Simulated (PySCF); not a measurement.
**Which basis set comes closest?**

Molecule: `InChI=1S/C4H3NO3/c6-5(7)4-2-1-3-8-4/h1-3H`.

Atom-mapped SMILES (the numbers label the heavy atoms): `[O:1]=[N+:2]([O-:3])[c:4]1[cH:5][cH:6][cH:7][o:8]1` (H(Xn): hydrogen on atom n).

Geometry PBE0-D3(BJ)/def2-SVP throughout; GIAO in PySCF, gas phase, one conformer, non-relativistic; equivalent atoms averaged; functional PBE0.

Reference values (estimated from measurements, as parent shift plus tabulated substituent increments; solution, not stated per compound (mostly CDCl3 or CCl4); Pretsch, Buehlmann, Badertscher, Structure Determination of Organic Compounds, 4th ed. (2009)): δ(H(C5)) = 7.51 ppm, δ(H(C6)) = 6.85 ppm, δ(H(C7)) = 7.89 ppm. Computed shifts are taken against TMS, calculated as an isolated molecule at each level.

Q: How do the basis sets cc-pVDZ, def2-SVP, aug-cc-pVDZ, def2-TZVP, cc-pVTZ, IGLO-III perform against the reference? Times are CPU seconds on 1 thread of an Arm Neoverse V2, shared host.

A: 
```tsv
basis set	functions	H(C5)	H(C6)	H(C7)	mean abs. error H	core-s
cc-pVDZ	127	7.14	6.51	7.21	0.46	12
def2-SVP	127	7.15	6.48	7.06	0.52	11
aug-cc-pVDZ	211	7.53	6.72	7.59	0.15	26
def2-TZVP	266	7.43	6.70	7.44	0.23	34
cc-pVTZ	282	7.42	6.69	7.40	0.25	39
IGLO-III	310	7.47	6.67	7.47	0.21	43
```

For 1H the closest is aug-cc-pVDZ (0.15 ppm) and the furthest def2-SVP (0.52 ppm). Where a smaller basis beats a larger one, errors probably cancel. One molecule is a small sample, and vibrational and solvent effects are absent from the calculation.

A small basis that lands close on one nucleus may do so by chance; judge by the trend and by all nuclei.
